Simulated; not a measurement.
Isolated molecules relaxed with PBE0-D4/def2-TZVP; ΔE leaves out vibrations. CCSD(T)/CBS adds triple-zeta CCSD(T) − MP2 to the extrapolated MP2 energy (def2 sets, frozen cores). Functionals use def2-TZVPP. B3LYP here is the variant with VWN-RPA as its local correlation; programs differ in this. def2 core potentials past Kr. For Sn outer-core shells are correlated without core-valence functions, which leaves a few kJ/mol of doubt a bond. Each species was taken in one conformer, which may not be the lowest.

Consider the formal exchange of groups at the Sn–N bond: `C[N](C)[Sn][NH2]` + `CC(C)C=O` → `C[CH](C)[Sn][NH2]` + `CN(C)C=O`.

| level | ΔE (kJ/mol) |
| --- | --- |
| B3LYP-D4 | -0.6 |
| PBE | -7.1 |
| r2SCANh | -2.9 |
| HF/def2-SVP | -1.0 |

What does CCSD(T)/CBS give? (Estimate.)

Computed: +9.3 kJ/mol. The listed levels differ from it by -9.9, -16.4, -12.2, -10.3 kJ/mol.

Largest T1 diagnostic among the species: 0.016.

In def2-TZVPP, CCSD(T) changes the Hartree–Fock value by −4.2 kJ/mol (the triples alone add −1.6 kJ/mol) and MP2 changes it by −5.6 kJ/mol. From BLYP to BHLYP (50 % exact exchange), in def2-TZVPP and without D4, ΔE moves by +3.3 kJ/mol. At CCSD(T), def2-SVP lies −9.6 kJ/mol from the extrapolated value and def2-TZVPP −3.6 kJ/mol.

CCSD(T)/CBS has its own doubt, a few kJ/mol and more with outer-core shells, so smaller differences from it don't rank the levels.

Wall-clock times of runs on species here (12 to 14 atoms): PBE0-D4/def2-TZVPP single point (4 runs), 2.1 to 5.5 s each; CCSD(T)/def2-SVP single point (4 runs), 4.2 to 21 s each; PBE0-D4/def2-TZVP relaxation (4 runs), 18 to 51 s each; CCSD(T)/def2-TZVPP single point (4 runs), 1.7 to 24 min each. They ran on 4 threads of various Arm Neoverse and Intel Xeon processors. The hosts were shared, and the program was a development build.
